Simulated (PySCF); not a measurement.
Diatomics of In with the halogens

PBE0 with double-zeta basis sets in PySCF, for the lowest determinant that a PBE0 search found; no spin–orbit coupling. De refers to high-spin ground-configuration atoms. A positive dipole means M(−)In(+).

| M | basis | state (unpaired electrons) | Re (Å) | ωe (cm⁻¹) | De (eV) | μ (D) |
| --- | --- | --- | --- | --- | --- | --- |
| F | def2-SVP | singlet (closed shell) | 1.996 | 565 | 5.26 | 2.86 |
| Cl | def2-SVP | singlet (closed shell) | 2.430 | 328 | 4.51 | 3.19 |
| Br | cc-pVDZ-PP | singlet (closed shell) | 2.586 | 218 | 4.10 | 3.66 |
| I | def2-SVP | singlet (closed shell) | 2.791 | 176 | 3.64 | 3.62 |
| At | def2-SVP | singlet (closed shell) | 2.873 | 153 | 3.41 | 3.39 |

The shortest bond is that of InF (1.996 Å), the longest that of InAt (2.873 Å).

The rows differ in basis set, which adds steps of its own.

Down a group the atoms grow and get heavier, so bonds lengthen and wavenumbers fall; this series shows no clear exception.

These are scalar-relativistic numbers at best; spin–orbit coupling would shift them, the dissociation energy most.
